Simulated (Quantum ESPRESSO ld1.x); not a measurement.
Results of a calculation; reference values are marked as such.
Q: The table gives one normalised radial function P(r) = r R(r) of Am11+ in [Hg] 5f2 6p2 (r in bohr). Level of theory: scalar-relativistic Kohn-Sham, LDA (Slater exchange, VWN5 correlation), spin-polarised, spherical densities, point nucleus; open shells are filled with parallel spins first (ld1.x of Quantum ESPRESSO 7.5).

r	P
0.0009626	0.0520
0.001121	0.0568
0.001294	0.0617
0.001507	0.0670
0.001754	0.0724
0.002026	0.0776
0.002358	0.0828
0.002745	0.0877
0.003196	0.0920
0.003691	0.0951
0.004297	0.0971
0.005002	0.0972
0.005777	0.0952
0.006725	0.0901
0.007829	0.0814
0.009115	0.0684
0.01053	0.0519
0.01225	0.0297
0.01427	0.0028
0.01648	-0.0263
0.01918	-0.0591
0.02233	-0.0916
0.02599	-0.1199
0.03002	-0.1386
0.03495	-0.1446
0.04069	-0.1317
0.04699	-0.0988
0.0547	-0.0426
0.06368	0.0303
0.07413	0.1081
0.08562	0.1698
0.09967	0.2021
0.116	0.1828
0.134	0.1103
0.156	-0.0126
0.1816	-0.1505
0.2114	-0.2539
0.2442	-0.2753
0.2843	-0.1914
0.3309	-0.0124
0.3822	0.1902
0.4449	0.3528
0.5179	0.3799
0.603	0.2345
0.6964	-0.0284
0.8107	-0.3346
0.9438	-0.5336
1.09	-0.5226
1.269	-0.2737
1.477	0.1416
1.72	0.5644
1.986	0.8213
2.312	0.8572
2.692	0.6863
3.108	0.4439
3.619	0.2198
4.213	0.0833
4.904	0.0234
5.664	0.0052
6.594	0.0007

Which n and l does it have? It may be an empty orbital.

A: n = 7, l = 0: the number of nodes gives n - l - 1 = 6, the rise at small r (about r^(l+1)) gives l, and the extent must fit the shell. The curve is that of 7s down; the table hardly tells the two spins or the two j apart. 7s down (empty): eigenvalue -108.18 eV, 6 radial nodes at r = 0.0145, 0.0600, 0.154, 0.334, 0.687, 1.41 bohr, <r> = 2.17 bohr, 90 % of the charge inside 2.98 bohr.

The calculation behind this took 1.1 s of wall time on one thread (processor not recorded).
